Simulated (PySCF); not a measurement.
## TDDFT excited states: C6H11NSi2

C₆H₁₁NSi₂.
SMILES: `C#CCC#C[Si@H]([SiH3])NC`

The calculation used PySCF 2.14.0, density-fitted response routines, TDDFT B3LYP/def2-SVPD, vertical, gas phase, core orbitals frozen in the response. Isolated species at its PBE0-D3(BJ)/def2-SVP geometry (one conformer only). Torsions of this conformer, `[CH:1]#[C:2][CH2:3][C:4]#[C:5][Si@H:6]([SiH3:7])[NH:8][CH3:9]`: C5–Si6–N8–C9 68°.

Q: What does the calculation give for the low-lying excited states?

A: 

```json
{"state": "S1", "E (eV)": "5.12", "λ (nm)": "242.3", "f": "0.011", "main configurations (H = HOMO, L = LUMO)": "H→L (97%)"}
{"state": "S2", "E (eV)": "5.46", "λ (nm)": "227.0", "f": "0.0062", "main configurations (H = HOMO, L = LUMO)": "H→L+1 (88%)"}
{"state": "S3", "E (eV)": "5.58", "λ (nm)": "222.4", "f": "0.0062", "main configurations (H = HOMO, L = LUMO)": "H-1→L (76%)"}
{"state": "S4", "E (eV)": "5.83", "λ (nm)": "212.7", "f": "0.014", "main configurations (H = HOMO, L = LUMO)": "H-1→L+1 (44%), H-2→L (37%)"}
{"state": "S5", "E (eV)": "5.96", "λ (nm)": "208.0", "f": "0.018", "main configurations (H = HOMO, L = LUMO)": "H-2→L+1 (58%), H-2→L (9%)"}
{"state": "S6", "E (eV)": "6.06", "λ (nm)": "204.5", "f": "0.0097", "main configurations (H = HOMO, L = LUMO)": "H→L+2 (72%)"}
{"state": "S7", "E (eV)": "6.21", "λ (nm)": "199.5", "f": "0.012", "main configurations (H = HOMO, L = LUMO)": "H→L+3 (91%)"}
{"state": "S8", "E (eV)": "6.43", "λ (nm)": "192.9", "f": "0.0061", "main configurations (H = HOMO, L = LUMO)": "H-4→L+1 (44%), H-2→L+7 (10%)"}
{"state": "S9", "E (eV)": "6.47", "λ (nm)": "191.6", "f": "0.0080", "main configurations (H = HOMO, L = LUMO)": "H→L+4 (55%), H→L+6 (10%), H→L+5 (8%)"}
{"state": "S10", "E (eV)": "6.49", "λ (nm)": "190.9", "f": "0.157", "main configurations (H = HOMO, L = LUMO)": "H-2→L (19%), H-1→L+2 (11%), H-1→L+1 (10%)"}
```

Triplets (Tamm–Dancoff): T1 4.72 eV, H→L (46%), H-1→L+1 (12%), H-2→L (9%); T2 4.91 eV, H→L (44%), H-1→L+1 (24%), H-1→L (15%); T3 5.09 eV, H-1→L (39%), H-2→L+1 (17%), H→L+1 (17%); T4 5.21 eV, H-2→L (34%), H-1→L+1 (26%), H-4→L (10%).

The lowest singlet lies at 5.12 eV (242 nm, ultraviolet) and is weak; its leading configuration is HOMO→LUMO (97%). The strongest level in the table is S10 at 6.49 eV (191 nm, f = 0.157). It is the last of those listed, so stronger ones may follow. Löwdin shares by element: HOMO nitrogen 56%, carbon 11% or more, silicon 7% or more, hydrogen 5% or more (atoms not listed hold the other 21%); LUMO silicon 32%, carbon 30% or more (atoms not listed hold the other 38%). Orbital energies (eV): HOMO-3 -7.93, HOMO-2 -7.53, HOMO-1 -7.28, HOMO -6.64, LUMO -0.54, LUMO+1 -0.29, LUMO+2 0.20. The listed states span 1.38 eV, and the widest gap between neighbours is 0.35 eV (S1 to S2). The oscillator strengths of these states sum to 0.249; summed over the whole spectrum of an exact calculation they would give the number of electrons, 82 (Thomas–Reiche–Kuhn). All these states lie below the vertical ionisation energy of 8.53 eV (ΔSCF). Singlets were solved by full linear response, triplets in the Tamm–Dancoff approximation.

On one thread, Arm Neoverse N1 (aarch64), shared host, this took 15 min and 1.1 GiB of memory at its peak.
